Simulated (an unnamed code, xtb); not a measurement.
**Relative energy of two structures of B2BrGeH**

We compare I, a singlet given by its coordinates, with II, `Br[B]1[BH][Ge]1`, a singlet. Both are isolated molecules in the gas phase, relaxed with PBE0-D3(BJ)/def2-SVP.

I (Å):

```xyz
5

B     0.0813    1.2081   -0.4437
B    -1.0602    0.2458   -0.5094
Br   -1.8520   -1.4552   -0.3126
Ge    0.8642   -0.5782    0.1764
H     0.8755    2.1039   -0.4517
```

Close contacts (Å): B1–B2 1.49, B1–Ge4 2.05, B2–Br3 1.89, B2–Ge4 2.20, Br3–Ge4 2.90, B1–H5 1.20.

II (Å):

```csv
atom,x (Å),y (Å),z (Å)
B,0.5170,-0.8622,0.8252
B,-0.0085,0.2634,-0.4713
Br,-0.4920,-2.1992,1.6350
Ge,1.7808,0.4307,0.1708
H,-1.0946,0.2917,-0.9835
```

**Question.** Estimate E(II) − E(I) at the level CCSD(T)/def2-TZVP.

**Answer.** Too close to call at this level: CCSD(T)/def2-TZVP gives E(II) − E(I) = −0.32 kcal/mol.

The same difference at several levels:

```
               level              geometry  E(II) − E(I) (kcal/mol)  departure from the last row (kcal/mol)  job, with rough time for the two
            GFN2-xTB              GFN2-xTB                    +16.21                                  +16.53                      optimisation
           HF/STO-3G              GFN2-xTB                    −15.46                                  −15.13              single point, 0.48 s
  r2SCAN-D4/def2-SVP              GFN2-xTB                     −0.23                                   +0.09               single point, 1.6 s
PBE0-D3(BJ)/def2-SVP  PBE0-D3(BJ)/def2-SVP                     +1.47                                   +1.80                optimisation, 17 s
        HF/def2-TZVP  PBE0-D3(BJ)/def2-SVP                     +5.47                                   +5.79           part of the CCSD(T) run
       MP2/def2-TZVP  PBE0-D3(BJ)/def2-SVP                     −3.03                                   −2.70           part of the CCSD(T) run
   CCSD(T)/def2-TZVP  PBE0-D3(BJ)/def2-SVP                     −0.32                                                        single point, 46 s
```

The largest departure from CCSD(T)/def2-TZVP is that of GFN2-xTB, 16.53 kcal/mol.

With harmonic frequencies from PBE0-D3(BJ)/def2-SVP (ideal gas, rigid rotor, one conformer each, 298.15 K, 1 atm): the zero-point term adds +0.12 kcal/mol; ΔH is −0.39 and ΔG +0.05 kcal/mol.

The correlated steps freeze 20 core orbitals; the filled d shell of Br and Ge is correlated, in a basis made for valence electrons. Programs: unnamed code, xtb 6.7.1; the last row on 2 threads of Intel(R) Xeon(R) 6975P-C (Granite Rapids) on a shared host.

Wall times with 5 atoms in the input: unnamed code (10 runs), 0.22 to 32 s each. They ran on 2 threads of Intel Xeon 6975P-C (Granite Rapids). The machines were shared, so the times are rough. The unnamed code was a development build.
